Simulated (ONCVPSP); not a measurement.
Ac: excitation energies, all-electron against ONCV

ONCVPSP 4.0.1 input, shortened (lines: element, Z, core and valence counts, functional; n l f; lmax; l rc ep ncon nbas qcut; lloc lpopt rc5 dvloc0; l nproj debl; icmod fcfact rcfact), LDA (Perdew-Wang 92), non-relativistic:

```
  Ac 89.00   13    4  -001012      upf
    1    0    2.00
    2    0    2.00
    2    1    6.00
    3    0    2.00
    3    1    6.00
    3    2   10.00
    4    0    2.00
    4    1    6.00
    4    2   10.00
    4    3   14.00
    5    0    2.00
    5    1    6.00
    5    2   10.00
    5    3    1.00
    6    0    2.00
    6    1    6.00
    7    0    2.00
    3
    0    3.05    0.00    5    9    3.60
    1    2.70    0.00    4    8    5.30
    2    2.75    0.39    3    7    3.80
    3    1.25    0.00    4    8    8.50
    4    2    1.00    0.00
    0    2    1.90
    1    2    1.80
    2    1    3.00
    3    3    2.80
    0    0.00    0.00
```

In the d channel the program set the typed energies aside and used 0.050 Ha.

Energies are relative to the spin-unpolarised reference configuration 5f1 6s2 6p6 7s2; without spin polarisation the order of configurations can differ from experiment. Not all tests gave a result: 1 of 4 tests not solved or not reliable.

| valence configuration | charge | ΔE all-electron (eV) | error AE − PS (meV) |
| --- | --- | --- | --- |
| 5f0 6s2 6p6 6d1 7s2 | 0 | 0.812 | +10 |
| 5f0 6s2 6p6 6d1 7s1 | +1 | 6.398 | -2.7 |
| 5f0 6s2 6p6 6d1 7s1 7p1 | 0 | 2.813 | -4.7 |

Note: ghosts flagged at negative energy: s at -145.0 eV, p at -19.6 eV, d at -4.4 eV; GHOST(+) flags only above 600 eV. A true bound ghost makes a file unfit for plane-wave use.

Cost: the ONCVPSP run behind this took 7.5 s of wall time on one thread (processor not recorded).
